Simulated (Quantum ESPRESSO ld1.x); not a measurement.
Problem. All-electron atom: Fm48+ in [Kr] 4d10 4f6. All-electron calculation, Dirac Kohn-Sham, PBEsol, spin-unpolarised, spherical densities, point nucleus; open shells are shared between the two j in proportion to 2j + 1. Program: ld1.x of Quantum ESPRESSO 7.5. Some entries of the table are withheld. Estimate them.

orbital,occ.,eigenvalue (Ry),r(max) (bohr)
1s1/2,2,(1),0.0069
2s1/2,2,-2179.48,0.042
2p1/2,2,-2111.38,0.030
2p3/2,4,-1680.91,0.040
3s1/2,2,-678.877,0.120
3p1/2,2,-648.450,0.111
3p3/2,4,-546.006,0.130
3d3/2,4,(2),0.100
3d5/2,6,(3),0.104
4s1/2,2,-283.201,(4)
4p1/2,2,(5),0.257
4p3/2,4,(6),0.290
4d3/2,4,-217.349,0.274
4d5/2,6,-211.541,0.283
4f5/2,2.57143,(7),0.230
4f7/2,3.42857,(8),0.234
5s1/2,0,-152.375,0.488
5p1/2,0,(9),0.492
5p3/2,0,(10),0.542

Solution. 
(1) 1s1/2 eigenvalue (Ry): -10634.7
(2) 3d3/2 eigenvalue (Ry): -500.411
(3) 3d5/2 eigenvalue (Ry): -480.702
(4) 4s1/2 r(max) (bohr): 0.262
(5) 4p1/2 eigenvalue (Ry): -269.318
(6) 4p3/2 eigenvalue (Ry): -238.382
(7) 4f5/2 eigenvalue (Ry): -185.297
(8) 4f7/2 eigenvalue (Ry): -183.528
(9) 5p1/2 eigenvalue (Ry): -145.871
(10) 5p3/2 eigenvalue (Ry): -133.773

Run time: the calculation behind this took 0.75 s of wall time on one thread (processor not recorded).
